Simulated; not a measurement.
Program: an electronic-structure code. Geometries: PBE0-D4/def2-TZVP. ΔE: electronic, gas phase. CBS: MP2 limit from def2 TZ/QZ plus the TZ coupled-cluster correction, frozen cores. DFT in def2-TZVPP. Elements past krypton have def2 core potentials. For I outer-core shells are correlated without core-valence functions, which leaves a few kJ/mol of doubt a bond. One conformer a species, not always the lowest.

Reaction (formal exchange of groups at the Si–C bond): `[SiH3]C[SiH2]C=S` + `N=CI` → `[SiH3]C[SiH2]I` + `N=CC=S`

```csv
level,ΔE (eV)
PBE0,-1.31
CCSD/def2-TZVPP,-1.27
```

What does CCSD(T)/CBS give? (Estimate.)

The calculation gave: -1.28 eV. The listed levels differ from it by -0.03, 0.01 eV.

Largest T1 diagnostic among the species: 0.015.

The D4 term adds +0.05 eV with B3LYP and +0.03 eV with PBE0; it sums over pairs of atoms, weighted by their polarisabilities, and B3LYP, whose exchange is more repulsive, gets the larger term. From PBE to PBE0 (25 % exact exchange), in def2-TZVPP and without D4, ΔE moves by −0.09 eV.

B3LYP here is the variant with VWN-RPA as its local correlation; programs differ in this.

CCSD(T)/CBS has its own doubt, a few kJ/mol and more with outer-core shells, so smaller differences from it don't rank the levels.

Wall times of runs on species here (5 to 13 atoms): PBE0-D4/def2-TZVPP single point (4 runs), 1.4 to 5.5 s each; CCSD(T)/def2-TZVPP single point (4 runs), 22 s to 4.3 min each. They ran on 2 to 4 threads of Arm Neoverse V1 or Arm Neoverse V2 (where recorded). Some hosts were shared with other jobs. The program was a development build.
